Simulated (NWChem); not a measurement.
|  | SMILES | formula | geometry optimised at |
|---|---|---|---|
| A | [Si]([SiH3])Cl | Si2H3Cl, singlet | PBE0/def2-SVP |
| B | [CH3][Ga]([CH3])[F] | C2H6FGa | PBE0/def2-SVP |
| C | I[Si][SiH3] | Si2H3I, singlet | PBE0/def2-SVP |
| D | [CH3][Bi]([F])[CH3] | C2H6BiF | PBE0/def2-SVP |

Question: Rank by vertical ionisation energy (ΔSCF), lowest first, as NWChem gives it at PBE/def2-SVP; def2 core potentials past Kr.

Answer: C (8.15 eV), A (8.37 eV), D (8.86 eV), B (9.71 eV)
